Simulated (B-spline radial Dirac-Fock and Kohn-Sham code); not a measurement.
Cm 5f5/2: cross section and angular parameters

System: neutral curium, configuration 1s2 2s2 2p6 3s2 3p6 3d10 4s2 4p6 4d10 4f14 5s2 5p6 5d10 5f7 6s2 6p6 6d1 7s2; threshold 12.74 eV (orbital energy of the model). Calculated with a radial atomic solver, using Dirac-Hartree-Slater photoionisation with a Latter tail; cross sections with all multipoles, angular parameters from the dipole term and its interference with E2.

For linearly polarised light dσ/dΩ = σ/(4π) [1 + β P₂(cos θ) + (δ + γ cos²θ) sin θ cos φ], with θ from the polarisation vector and φ the angle between the beam and the projection of the electron momentum on the plane normal to the polarisation.

```csv
hν (eV),σ (kb),β,γ,δ
65.1,6630,0.373,-0.001,0.008
72.3,6620,0.368,-0.002,0.008
73.9,6560,0.369,-0.002,0.008
80,6190,0.378,-0.003,0.008
99.5,4260,0.456,-0.007,0.008
100,4200,0.459,-0.007,0.008
104,3790,0.483,-0.008,0.007
144,959,0.824,-0.040,0.006
155,614,0.958,-0.060,0.007
193,105,1.607,-0.243,0.032
200,73.3,1.731,-0.317,0.046
317,62.4,-0.444,0.023,0.019
400,92.1,0.065,0.038,-0.002
656,76.4,0.630,-0.013,-0.002
664,75.4,0.640,-0.014,-0.001
708,?,?,?,?
800,58.3,0.776,-0.025,0.006
1000,39.5,0.906,-0.021,0.017
1486.9,16.6,1.058,0.050,0.042
1520,15.8,1.063,0.056,0.044
1620,13.5,1.078,0.077,0.049
3420,1.62,1.113,0.518,0.122
4680,0.583,1.065,0.796,0.168
6230,0.215,1.000,1.080,0.223
6600,0.175,0.985,1.140,0.236
6640,0.171,0.983,1.146,0.237
8810,0.0599,0.902,1.444,0.310
12200,0.0168,0.801,1.783,0.417
13400,0.0116,0.770,1.878,0.453
15000,0.00731,0.733,1.989,0.500
```

Task: Give the values at 708 eV.

Result: σ = 69.6 kb, β = 0.690, γ = -0.019, δ = 0.001.
